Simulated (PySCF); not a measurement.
Compound: C₇H₁₅P.
Numbering: `[CH3:1][CH2:2][CH2:3][P:4]1[CH2:5][CH:6]([CH3:7])[CH2:8]1` (hydrogens: H9, H10, H11 on C1; H12, H13 on C2; H14, H15 on C3; H16, H17 on C5; H18 on C6; H19, H20, H21 on C7; H22, H23 on C8)

Geometry (PBE0-D3(BJ)/def2-SVP, Å), atoms numbered from 1 in this order:
```xyz
23
C7H15P angstrom
C      3.7012    0.6534    0.4407
C      2.4973   -0.1697    0.8732
C      1.5123   -0.4322   -0.2601
P      0.0994   -1.5212    0.2746
C     -1.1267   -1.1524   -1.1067
C     -1.6107    0.1287   -0.3966
C     -3.0889    0.4542   -0.4909
C     -1.0587   -0.2233    0.9996
H      4.2645    0.1448   -0.3580
H      3.3938    1.6375    0.0516
H      4.3935    0.8281    1.2785
H      2.8336   -1.1340    1.2920
H      1.9759    0.3476    1.6981
H      1.1486    0.5205   -0.6825
H      2.0200   -0.9684   -1.0816
H     -1.9031   -1.9351   -1.1212
H     -0.7283   -1.0425   -2.1269
H     -1.0372    0.9831   -0.7929
H     -3.3378    1.3538    0.0946
H     -3.6995   -0.3779   -0.1036
H     -3.3929    0.6362   -1.5342
H     -1.8144   -0.7245    1.6271
H     -0.6134    0.5942    1.5874
```

The closed-shell ground state was solved at several levels (PySCF, density fitting, gas phase, non-relativistic).

| level | basis functions | HOMO (eV) | LUMO (eV) | gap (eV) | dipole (D) |
| --- | --- | --- | --- | --- | --- |
| PBE0/pcSseg-1 | 218 | -6.27 | 0.86 | 7.13 | 1.44 |
| wB97X-D/def2-SVPD | 284 | -8.06 | 2.30 | 10.36 | 1.47 |

Q: Estimate the row for KT3/pcSseg-1, a basis of 218 functions; the other rows only guide the guess.

A: HOMO -5.24 eV, LUMO -0.12 eV, gap 5.12 eV, dipole 1.33 D.

Q: Over all these levels, which gives the widest orbital gap and which the narrowest?

A: wB97X-D/def2-SVPD (range-separated hybrid) has the widest, 10.36 eV, and KT3/pcSseg-1 (GGA) the narrowest, 5.12 eV. Functional and basis both differ between the two, so the spread mixes both effects.

Q: How far do the dipole and the HOMO energy spread over the levels?

A: The dipole runs from 1.33 to 1.47 D (mean 1.41 D) and the HOMO from -8.06 to -5.24 eV.

One conformer stands for the species.

Wall times with 23 atoms in the input: PBE0/pcSseg-1 NMR shielding, 49 s; KT3/pcSseg-1 NMR shielding, 56 s; TDDFT wB97X-D/def2-SVPD, 3 min. They ran on one thread of Arm Neoverse V1. The times give a sense of scale, and aren't a controlled comparison. The hosts were shared with other jobs, which can slow a run.
